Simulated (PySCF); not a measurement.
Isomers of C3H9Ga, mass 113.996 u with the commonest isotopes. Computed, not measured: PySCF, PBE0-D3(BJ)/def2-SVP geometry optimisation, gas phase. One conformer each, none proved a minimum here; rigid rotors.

Question: Order these by radius of gyration √(Σ m r²/M), smallest first.
A. GaH2(iPr), `[H][Ga]([H])[CH](C)C`
B. `[CH3:1][CH2:2][CH2:3][GaH2:4]` with C1–C2–C3–Ga4 64°, C2–C3–Ga4–H -164° and 18°
C. trimethylgallium, `[CH3][Ga]([CH3])[CH3]`

Answer: C (1.328 Å), A (1.441 Å), B (1.536 Å).

Question: Order these by rotational constant C, smallest first.
A. `[CH3:1][CH2:2][CH2:3][GaH2:4]` with C1–C2–C3–Ga4 64°, C2–C3–Ga4–H -164° and 18°
B. `[CH3][Ga]([CH3])[CH3]` (trimethylgallium)
C. GaH2(iPr), `[GaH2][CH](C)C`

Answer: A (1961 MHz), C (2246 MHz), B (2572 MHz).

Question: Order these by rotational constant B, largest first.
A. GaH2(iPr) (`[H][Ga]([H])[CH](C)C`)
B. `[CH3:1][CH2:2][CH2:3][GaH2:4]` with C1–C2–C3–Ga4 64°, C2–C3–Ga4–H -164° and 18°
C. trimethylgallium (`[CH3][Ga]([CH3])[CH3]`)

Answer: C (4823 MHz), A (2779 MHz), B (2185 MHz).

```
               SMILES  point group  Ia (u·Å²)  Ib (u·Å²)  Ic (u·Å²)      κ  μa (D)  μb (D)  μc (D)
 [H][Ga]([H])[CH](C)C      near Cs      66.31     181.88     225.02  -0.80    0.77    0.00    0.27
        CC[CH2][GaH2]           C1      48.51     231.33     257.75  -0.95    0.74    0.48    0.10
[CH3][Ga]([CH3])[CH3]      near Cs     101.11     104.79     196.47   0.86    0.02    0.03    0.01
```

Run times: 3 timed runs behind this (PBE0-D3(BJ)/def2-SVP geometry optimisation; inputs of 13 atoms) took 20 to 79 s of wall time each, on one thread of Arm Neoverse V1 or Intel Xeon Platinum 8488C (where recorded). Some hosts were shared with other jobs, which can slow a run.
